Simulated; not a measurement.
The gradient vanishes at this geometry of NH5 (point group C4v).

```xyz
6

N      0.0000     0.0000    -0.0496
H      0.0000     0.0000     0.9807
H      1.2045     0.0000    -0.2328
H      0.0000     1.2045    -0.2328
H     -1.2045     0.0000    -0.2328
H      0.0000    -1.2045    -0.2328
```
Charge 0, spin multiplicity 1.

Task: A frequency calculation with PBE-D3(BJ)/def2-TZVP, restricted follows. What does it show?

Result: Saddle of order 3, 2442i, 938i, 938i cm⁻¹. Modes (cm⁻¹): 2442i, 938i, 938i, 940, 1325, 1325, 1351, 1777, 1777, 2119, 2207, 3392. The lowest imaginary mode moves mainly H4, H3, H6, H5. Stepping along it and relaxing lowers the energy by 57.0 kcal/mol: it ends as a complex of H3N + H + H (closest contact N1···H4 1.6 Å), and the point group is then D3h (first-order saddle, 1131i cm⁻¹). Further pushes lead 94.7 kcal/mol lower still, to a minimum of the loosely bound pieces (complex of H3N + H2 (closest contact N···H 2.5 Å), N.[H][H]; C3v). The finite-difference Hessian keeps the D3 coordination weights fixed. At the end point: Distances between the pieces and their soft modes are only loosely converged.
